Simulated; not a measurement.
Reactions of CH8BClSi2, SMILES `BC([SiH3])[SiH2]Cl`.

Gas-phase electronic energies from the program, PBE0-D4/def2-TZVP geometries. CCSD(T)/CBS is the MP2 limit (def2-TZVPP, def2-QZVPP) plus CCSD(T) − MP2 in def2-TZVPP, frozen cores. This one scheme is used for every species. DFT in def2-TZVPP. Elements past krypton have def2 core potentials. For Ga, In, Mg outer-core shells are correlated without core-valence functions, which leaves a few kJ/mol of doubt a bond. Scalar relativity is left out up to krypton. One conformer a species, not always the lowest. Close contacts that the SMILES don't draw, and that count in the energies: Cl···Al 2.50 Å in `[SiH3][CH2][AlH][SiH2]Cl`.

| reaction | r2SCAN-D4 (kcal/mol) | ωB97X-V (kcal/mol) | CCSD(T)/CBS(def2) (kcal/mol) |
| --- | --- | --- | --- |
| `BC([SiH3])[SiH2]Cl` + ethanol → `CCO[SiH2]Cl` + `BC[SiH3]` | -20.8 | -21.0 | -20.4 |
| `BC([SiH3])[SiH2]Cl` + H–F → `BC(F)[SiH3]` + `[SiH3]Cl` | 30.7 | 30.0 | 35.2 |
| `BC([SiH3])[SiH2]Cl` + `[CH3][Mg][OH]` → `[CH3][Mg][O][SiH3]` + `BC[SiH2]Cl` | -25.1 | -25.3 | -25.6 |
| `BC([SiH3])[SiH2]Cl` + `[AlH2][CH2][SiH3]` → `[SiH3][CH2][AlH][SiH2]Cl` + `BC[SiH3]` | 2.7 | 4.5 | 4.9 |
| `BC([SiH3])[SiH2]Cl` + `C#[C][AlH2]` → `[AlH2][SiH2]Cl` + `BC([SiH3])C#C` | 25.3 | 24.9 | 26.8 |
| `BC([SiH3])[SiH2]Cl` + `N[SiH3]` → `[SiH3]N[SiH2]Cl` + `BC[SiH3]` | -12.3 | -12.5 | -12.3 |
| `BC([SiH3])[SiH2]Cl` + `N[SiH]1CN1` → `BN[SiH]1CN1` + `[SiH3]C[SiH2]Cl` | -25.6 | -25.9 | -25.5 |
| `BC([SiH3])[SiH2]Cl` + `N=[C](O)[GaH2]` → `O/[C]([GaH2])=N/[SiH3]` + `BC[SiH2]Cl` | -12.0 | -10.7 | -10.8 |
| `BC([SiH3])[SiH2]Cl` + `[NH2][In]([OH])[SH]` → `[NH2][In]([SH])[O][SiH3]` + `BC[SiH2]Cl` | -20.9 | -21.7 | -21.5 |
| `BC([SiH3])[SiH2]Cl` + `[AlH3]` → `[AlH2][SiH2]Cl` + `BC[SiH3]` | 4.0 | 4.6 | 5.2 |

Largest T1 diagnostic: 0.015, for `[NH2][In]([OH])[SH]`.

Wall-clock times of runs on species here (2 to 13 atoms): PBE0-D4/def2-TZVPP single point (25 runs), 0.15 to 15 s each; PBE0-D4/def2-TZVP vibrational analysis (19 runs), 1.2 s to 5.1 min each. They ran on 2 to 4 threads of various AMD EPYC, Arm Neoverse and Intel Xeon processors (where recorded). Some hosts were shared, so the times are rough. The program was a development build.
